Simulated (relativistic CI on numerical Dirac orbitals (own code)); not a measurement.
Radial Dirac CI calculation of Pt XIII.

Command:

```sh
python run_levels.py task.json out
```

Input:

```
atom Pt  Z=78  charge=12  electrons=66
nucleus A=195  rms_radius_fm=5.4270
hamiltonian dirac-coulomb  breit=on  qed=on  c_scale=1
orbitals kli  potential=per-configuration
slater_scale 1
correlation none
mixing on
grid step=0.0125 r_max=15.5
scf mixing=0.05 start=thomas-fermi max_iterations=150 tolerance=1e-05 node_fill=0.05
configurations
  [Kr] 4d10 4f14 5s2 5p4
end
```

Output:

```
SCF 1: [Kr] 4d10 4f14 5s2 5p4
 iter      energy (Ha)   residual   last orbital (Ha)
    1    -18321.030582   3.08e+00     -8.24393
    2    -18346.516285   2.51e+00     -8.40887
    3    -18389.813878   7.84e-01     -9.19637
    4    -18389.913682   7.67e-01     -9.20608
    5    -18391.739829   1.33e-01     -9.78961
    6    -18391.380238   3.40e-01    -10.04531
    7    -18391.497256   3.87e-01    -10.11430
    8    -18391.897871   1.62e-01     -9.90939
    9    -18391.923323   9.00e-02     -9.71353
   10    -18391.920281   1.01e-01     -9.74385
   11    -18391.939796   1.04e-03     -9.64122
   12    -18391.940203   2.92e-03     -9.64436
   13    -18391.939844   7.43e-04     -9.63593
   14    -18391.939963   6.38e-05     -9.63648
   15    -18391.939957   1.03e-04     -9.63647
   16    -18391.939975   7.93e-07     -9.63657
orbital energies (Ha): 4p3/2 -26.7433  4d3/2 -20.1776  4d5/2 -19.5576  4f5/2 -11.1360  4f7/2 -11.0053  5s -11.7190  5p1/2 -10.3297  5p3/2 -9.6366
configuration averages (Ha): Dirac-Coulomb, Breit, QED
  5p4                         -18391.939975   20.672043   14.151285
levels: no., configuration, term, J, E (cm-1), weight
   1 5p4                    3P   2                0.0  0.74
   2 5p4                    1S   0            31608.3  0.56
   3 5p4                    3P   1           141857.5  1.00
   4 5p4                    1D   2           159814.5  0.74
   5 5p4                    3P   0           316967.4  0.56
lowest total energy -18357.594523 Ha
end: converged
```

Against the reference input this run has: SCF tolerance 1e-05, start potential thomas-fermi, SCF mixing 0.05. The reference run ends at -18357.594523 Ha with Breit and QED terms. The change (SCF tolerance 1e-05, start potential thomas-fermi, SCF mixing 0.05) leaves the energy and the levels as they were.
